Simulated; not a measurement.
Values are calculated unless marked as measured or tabulated.
Species: Lr LIX. Configuration: [Kr] 4d9 (the NIST ground configuration).

Code: a radial shooting solver on a logarithmic mesh with Libxc functionals. Model: scalar-relativistic Kohn-Sham, PBE, spin-polarised, spherical densities, finite nucleus; open shells are filled with parallel spins first (spin-orbit coupling, left out, can overturn this in heavy ions); Fermi nuclear charge, rms radius 5.95 fm (estimated from 0.836 A^(1/3) + 0.57 fm).

Energy parts (hartree):
| part | energy |
|---|---|
| total | -34942.2724 |
| kinetic | 44026.6571 |
| electron-nucleus | -85300.7950 |
| Hartree | 6780.6612 |
| exchange-correlation | -448.7957 |

Orbitals (lengths in bohr, moments of r in powers of bohr; <r^-3> diverges for s and p1/2; r(90%) holds 90 % of the orbital's charge):
orbital  occ.  eigenvalue (hartree)  r(90%)  <r^-3>      <r>  <1/r>
1s up       1             -5765.823  0.0215       -  0.01143  153.0
1s down     1             -5765.822  0.0215       -  0.01143  153.0
2s up       1             -1221.180  0.0753       -  0.04790  36.15
2s down     1             -1221.121  0.0753       -  0.04790  36.15
2p up       3             -991.3478  0.0760   78130  0.04633  27.99
2p down     3             -991.2942  0.0760   78140  0.04632  27.99
3s up       1             -402.3992   0.181       -   0.1232  13.25
3s down     1             -402.3689   0.181       -   0.1232  13.25
3p up       3             -339.6992   0.194   20280   0.1297  11.02
3p down     3             -339.6663   0.194   20280   0.1297  11.02
3d up       5             -295.5265   0.183    2000   0.1186  10.05
3d down     5             -295.4753   0.183    2000   0.1186  10.05
4s up       1             -180.6869   0.356       -   0.2508  6.209
4s down     1             -180.5560   0.356       -   0.2508  6.209
4p up       3             -158.3576   0.384    6753   0.2689  5.378
4p down     3             -158.2299   0.384    6750   0.2689  5.377
4d up       5             -140.9037   0.391   658.0   0.2688  4.948
4d down     4             -140.7747   0.392   657.8   0.2689  4.947
5s up       0             -101.4076   0.605       -   0.4363  3.479
5s down     0             -101.3474   0.606       -   0.4364  3.477
5p up       0             -91.57673   0.650    2898   0.4664  3.108
5p down     0             -91.52320   0.650    2895   0.4666  3.107

The highest occupied level is 4d down at -3830.7 eV. Spin moment in Bohr magnetons: 1. The density falls to 0.001 e/bohr^3 at r = 0.78 bohr. For comparison, the ionisation energy in NIST's Atomic Spectra Database is 3821 eV (theoretical). In exact Kohn-Sham theory the highest level is minus the ionisation energy, but local and semilocal functionals leave it too shallow, through self-interaction and a potential that decays too fast; potentials with the right tail come closer. The electron density at the nucleus is 1.78e+07 e/bohr^3 (large components only).

The calculation behind this took 0.23 s (wall time) on one thread (processor not recorded).
